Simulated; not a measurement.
Values are calculated unless marked as measured or tabulated.
Task: Level of theory: scalar-relativistic Kohn-Sham, LB94 model potential, spin-polarised, spherical densities, finite nucleus; Fermi nuclear charge, rms radius of each element as measured or else 0.836 A^(1/3) + 0.57 fm (a radial shooting solver on a logarithmic mesh with Libxc functionals). Response by self-consistent Sternheimer equations with the Hartree and adiabatic LDA kernel, the relativistic mass of each level held fixed and spin-orbit coupling left out. For heavy and open-shell atoms this level of theory can miss by tens of per cent. Rank Rn6+, Tl+, Po4+, At5+, Ra8+, Pb2+, Fr7+, Hg, Bi3+ (NIST ground configurations) by static dipole polarisability, largest first.

Result: Hg 27.73, Tl+ 17.16, Pb2+ 11.90, Bi3+ 8.796, Po4+ 6.784, At5+ 5.390, Rn6+ 4.381, Fr7+ 3.624, Ra8+ 3.040 bohr^3.

Cost: 9 timed runs behind this took 1.6 to 2 s of wall time each (median 1.8 s), on one thread (processor not recorded).
